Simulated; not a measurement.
The numbers below are computed, except where a source is named.
Valence configurations of Am (all share [Rn]). Level of theory: scalar-relativistic Kohn-Sham, r2SCAN, spin-polarised, spherical densities, finite nucleus; open shells are filled with parallel spins first (spin-orbit coupling, left out, can overturn this in heavy ions); meta-GGA in the generalised Kohn-Sham scheme; Fermi nuclear charge, rms radius 5.9048 fm (a radial shooting solver on a logarithmic mesh with Libxc functionals). Energies are relative to 5f7 7s2; eigenvalues in eV for spin up.

valence	E (eV)	moment (Bohr magnetons)	e(5f)	e(6d)	e(7p)	e(7s)
5f7 7s2	0.000	7	-4.036	-	-	-4.121
5f7 6d0.5 7s1.5	0.935	8	-3.629	-1.395	-	-4.205
5f7 7s1.5 7p0.5	1.173	8	-4.771	-	-1.554	-4.805
5f6.5 7s2 7p0.5	2.159	7	-7.104	-	-1.668	-5.148
5f7 6d1.5 7s0.5	2.855	9	-2.954	-1.178	-	-3.943
5f6 6d1 7s2	3.838	7	-7.581	-2.600	-	-4.845
5f7 6d2	4.210	9	-2.814	-1.108	-	-
5f7 7p2	5.209	9	-6.755	-	-2.533	-
5f6 7p3	11.905	9	-12.636	-	-3.491	-
5f5 7s2 7p2	16.231	7	-16.717	-	-3.328	-8.005

NIST lists [Rn] 5f7 7s2 as the ground configuration; this level of theory agrees among the configurations tried. The energies are those of spherical high-spin densities, not of single terms.

Cost: 10 timed runs behind this took 0.57 to 3.4 s of wall time each (median 0.68 s), on one thread (processor not recorded).
